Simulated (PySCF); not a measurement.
Input for PySCF:
```python
from pyscf import gto, scf, dft, tdscf

mol = gto.Mole()
mol.atom = '''
    B    -0.417166    0.232066   -0.273775
    F    -1.602421   -0.324010   -0.450364
    F    -0.345197    1.420404   -0.846791
    Si    1.079760   -0.608683    0.719866
    H     1.643655    0.298101    1.725531
    H     2.182323   -0.973533   -0.177590
    H     0.671769   -1.830882    1.417212
'''
mol.basis = '6-31g'
mol.charge = 0
mol.spin = 0
mol.verbose = 3
mol.build()

mf = dft.RKS(mol)
mf.xc = 'wb97x'
mf.kernel()
td = mf.TDDFT()
td.nstates = 5
td.kernel()
td.analyze()
```

### Question
What does this run give for the nuclear repulsion energy, excitation energies found, dipole moment, HOMO-LUMO gap?

### Answer

The nuclear repulsion energy is 146.1021 Eh and the excitation energies found comes out as 7.27, 8.67, 9.10, 9.17, 9.82 eV. The dipole moment is 1.28 D and the HOMO-LUMO gap comes out as 13.18 eV.
